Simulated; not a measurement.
Reactions of `[SiH3][GeH2][SiH2][GeH2][SiH2][GeH3]`.

Program: an electronic-structure code. Geometries: PBE0-D4/def2-TZVP. ΔE: electronic, gas phase. CCSD(T)/CBS is the MP2 limit (def2-TZVPP, def2-QZVPP) plus CCSD(T) − MP2 in def2-TZVPP, frozen cores. This one scheme is used for every species. DFT in def2-TZVPP. For Ga, Ge outer-core shells are correlated without core-valence functions, which leaves a few kJ/mol of doubt a bond. Scalar relativity is left out up to krypton. One conformer a species, not always the lowest.

```
                                                                                                                                 reaction  CCSD(T)/CBS(def2) (kJ/mol)
                                        `[SiH3][GeH2][SiH2][GeH2][SiH2][GeH3]` + SiH₄ → `[SiH3][GeH2][SiH2][GeH2][SiH3]` + `[SiH3][GeH3]`                          10
                        `[SiH3][GeH2][SiH2][GeH2][SiH2][GeH3]` + `[SiH3][GaH2]` → `[SiH3][GeH2][GaH2]` + `[SiH3][SiH2][GeH2][SiH2][GeH3]`                          -6
                              `[SiH3][GeH2][SiH2][GeH2][SiH2][GeH3]` + `[NH2][GeH3]` → `N[SiH2][GeH3]` + `[SiH3][GeH2][SiH2][GeH2][GeH3]`                         -48
                                                `[SiH3][GeH2][SiH2][GeH2][SiH2][GeH3]` + H₂ → `[SiH3][GeH2][SiH3]` + `[GeH3][SiH2][GeH3]`                          18
`[SiH3][GeH2][SiH2][GeH2][SiH2][GeH3]` + `[GeH3][GeH2][GeH2][GeH3]` → `[SiH3][GeH2][GeH2][GeH3]` + `[GeH3][SiH2][GeH2][SiH2][GeH2][GeH3]`                           ?
                                                     `[SiH3][GeH2][SiH2][GeH2][SiH2][GeH3]` → `[GeH2]` + `[SiH3][SiH2][GeH2][SiH2][GeH3]`                         213
                `[SiH3][GeH2][SiH2][GeH2][SiH2][GeH3]` + `CC[SiH2][SiH3]` → `[SiH3][SiH2][SiH2][GeH2][SiH2][GeH3]` + `C[CH2][GeH2][SiH3]`                          23
                      `[SiH3][GeH2][SiH2][GeH2][SiH2][GeH3]` + `C=C[SiH](F)F` → `F[SiH](F)/C=C\[SiH3]` + `[GeH3][SiH2][GeH2][SiH2][GeH3]`                           ?
                `[SiH3][GeH2][SiH2][GeH2][SiH2][GeH3]` + `[AlH2][NH][SiH3]` → `[AlH2][NH][SiH2][GeH3]` + `[SiH3][GeH2][SiH2][GeH2][SiH3]`                          13
                        `[SiH3][GeH2][SiH2][GeH2][SiH2][GeH3]` + `[SiH3][GeH3]` → `[SiH3][GeH2][SiH2][GeH2][SiH3]` + `[GeH3][SiH2][GeH3]`                           ?
```

**Question.** Fill in the missing values. (Best estimate.)

**Answer.** The calculation gave: `[SiH3][GeH2][SiH2][GeH2][SiH2][GeH3]` + `[GeH3][GeH2][GeH2][GeH3]` → `[SiH3][GeH2][GeH2][GeH3]` + `[GeH3][SiH2][GeH2][SiH2][GeH2][GeH3]`: -0.8 kJ/mol; `[SiH3][GeH2][SiH2][GeH2][SiH2][GeH3]` + `C=C[SiH](F)F` → `F[SiH](F)/C=C\[SiH3]` + `[GeH3][SiH2][GeH2][SiH2][GeH3]`: +37.5 kJ/mol; `[SiH3][GeH2][SiH2][GeH2][SiH2][GeH3]` + `[SiH3][GeH3]` → `[SiH3][GeH2][SiH2][GeH2][SiH3]` + `[GeH3][SiH2][GeH3]`: +3.7 kJ/mol.

Largest T1 diagnostic: 0.013, for `[SiH3][GaH2]`.

Wall times of runs on species here (2 to 20 atoms): PBE0-D4/def2-TZVPP single point (25 runs), 0.05 to 12 s each on 2 to 6 threads, plus one NVIDIA H100 GPU for 11 of the runs; CCSD(T)/def2-QZVPP single point (3 runs), 0.15 to 12 s each on 2 threads; MP2/def2-QZVPP single point (22 runs), 3.5 to 36 s each on 2 to 6 threads, plus one NVIDIA H100 GPU for 12 of the runs; CCSD(T)/def2-TZVPP single point (25 runs), 0.1 s to 3.7 min each on 2 to 6 threads, plus one NVIDIA H100 GPU for 12 of the runs; PBE0-D4/def2-TZVP relaxation (25 runs), 0.15 to 66 s each on 2 to 6 threads, plus one NVIDIA H100 GPU for 12 of the runs; PBE0-D4/def2-TZVP vibrational analysis (16 runs), 0.15 s to 3.5 min each on 2 to 4 threads, plus one NVIDIA H100 GPU for 3 of the runs. They ran on various AMD EPYC, Arm Neoverse and Intel Xeon processors (where recorded). Some hosts and some GPUs were shared with other jobs. The program was a development build.
